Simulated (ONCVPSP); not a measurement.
## Pseudopotential generation for ytterbium (Yb): ONCV, PBE, scalar-relativistic.

ONCVPSP 4.0.1 input, shortened (lines: element, Z, core and valence counts, functional; n l f; lmax; l rc ep ncon nbas qcut; lloc lpopt rc5 dvloc0; l nproj debl; icmod fcfact rcfact), PBE, scalar-relativistic:

```
  Yb 70.00    9    4        4      upf
    1    0    2.00
    2    0    2.00
    2    1    6.00
    3    0    2.00
    3    1    6.00
    3    2   10.00
    4    0    2.00
    4    1    6.00
    4    2   10.00
    4    3   14.00
    5    0    2.00
    5    1    6.00
    6    0    2.00
    3
    0    1.85    0.00    4    9    5.10
    1    1.60    0.00    3    7    5.50
    2    1.65    0.24    4    7    6.20
    3    1.00    0.00    3    8   14.90
    4    4    0.70    6.00
    0    2    3.30
    1    1    3.60
    2    2    2.70
    3    1    1.80
    2    0.50    1.05
```

All-electron outer shells of the reference configuration (PBE, scalar-relativistic, ld1.x):

| shell | level (eV) | outermost node (bohr) | outermost maximum (bohr) |
| --- | --- | --- | --- |
| 5s | -54.92 | 0.58 | 1.07 |
| 5p | -27.42 | 0.62 | 1.24 |
| 6s | -3.92 | 1.47 | 3.28 |
| 4f | -3.01 | – | 0.49 |

Q: Does the generator finish with these settings?

A: No. ONCVPSP 4.0.1 stopped with "sratom123: lschfb convergence ERROR n,l,iter= 4 3 2": the all-electron bound-state solver failed for one shell.

Timing: the ONCVPSP run behind this lasted 0.02 s of wall time on one thread (processor not recorded).
